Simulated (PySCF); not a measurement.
Core-level binding energies of `CC[CH2][AlH2-][AsH3+]`

Species: C₃H₁₂AlAs.
Z-matrix (Å and degrees, PBE0-D3(BJ)/def2-SVP geometry), rows numbered from 1:
```
C 
C   1  1.5215
C   2  1.5297  1  113.80
Al  3  1.9863  2  117.86  1   -60.76
As  4  2.6419  3  102.02  2    82.96
H   1  1.1012  2  111.99  3  -176.08
H   1  1.1041  2  111.28  3   -56.04
H   1  1.1034  2  111.25  3    64.23
H   2  1.1042  1  108.60  3  -122.30
H   2  1.1055  1  108.66  3   123.41
H   3  1.1076  2  109.92  1    64.73
H   3  1.1068  2  109.62  1   178.67
H   4  1.6057  3  120.14  2   -21.85
H   4  1.6061  3  117.41  2  -177.25
H   5  1.5120  4  118.39  3    49.92
H   5  1.5115  4  118.45  3   166.75
H   5  1.5113  4  123.11  3   -71.36
```

Level of theory: PySCF 2.14.0, delta-SCF UKS SCAN, pcX-2 on the ionised atom, pcseg-1 elsewhere, spin-free X2C. Vertical ΔSCF values, vacuum level as zero.

Task: What binding energy does each computed site have?

Result: 
```csv
atom(s),bonded to,level,binding energy (eV),above the level's lowest (eV),count
Al4,"C, 2 H and As",Al 1s,1565.34,0.00,1
C1,C and 3 H,C 1s,290.34,+1.30,1
C2,2 C and 2 H,C 1s,290.17,+1.13,1
C3,"C, 2 H and Al",C 1s,289.04,0.00,1
```

Lowest listed C 1s: C3, bonded to C, 2 H and Al. Highest, 1.30 eV above it: C1, bonded to C and 3 H.

Task: Which photon wavelength matches the Al 1s of Al4 threshold?

Result: λ = hc/E = 12398.42 eV Å / 1565.34 eV = 7.921 Å.

Task: Express the binding energy of Al 1s of Al4 in atomic units and per mole.

Result: 1565.34 eV = 57.5252 Eh = 151032 kJ/mol.

No level of arsenic is listed. One conformer (not necessarily the lowest) at the PBE0-D3(BJ)/def2-SVP geometry, without solvent, vibrations or thermal averaging.

Hardware: one thread, Arm Neoverse V2 (aarch64), shared host. Cost: 46 s wall, 0.59 GiB resident at most.
